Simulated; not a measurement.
Values are calculated unless marked as measured or tabulated.
Correlation energies from several functionals, in hartree. Species: Kr8+ [Ar] 3d10; Ag [Kr] 4d10 5s1; Fm20+ [Hg]; Cn [Rn] 5f14 6d10 7s2. Level of theory: non-relativistic Kohn-Sham, PBE, spin-polarised, spherical densities, point nucleus (a radial shooting solver on a logarithmic mesh with Libxc functionals). Every spin shell is full or empty, so the densities are truly spherical. Functionals are evaluated on that one density, not self-consistently.

functional     Kr8+       Ag    Fm20+       Cn
PW92        -2.8296  -4.4414  -9.3149  -12.205
VWN5        -2.8428  -4.4611  -9.3499  -12.251
PZ          -2.8278  -4.4389  -9.3334  -12.223
Wigner      -1.5270  -2.4918  -4.4119  -6.0869
Chachiyo    -2.7941  -4.3811  -9.2361  -12.085
PBE         -1.4738  -2.4726  -5.3479  -7.4206
PBEsol      -1.6819  -2.8002  -5.9844  -8.2425
P86         -1.6887  -2.8016  -6.0623  -8.2945
AM05        -2.6198  -4.1330  -8.8123  -11.581
OP (B88)    -1.4294  -2.2945  -4.5660  -6.1745
TPSS        -1.4768  -2.4736  -5.3473  -7.4158
revTPSS     -1.4932  -2.5046  -5.3782  -7.4677
r2SCAN      -1.4643  -2.4898  -5.3849  -7.4756
B95         -1.8252  -2.9952  -6.9384  -9.2860
Tao-Mo      -1.4120  -2.3864  -5.2467  -7.2921

Time and hardware: 4 timed runs behind this took 0.22 to 0.54 s of wall time each, on one thread (processor not recorded).
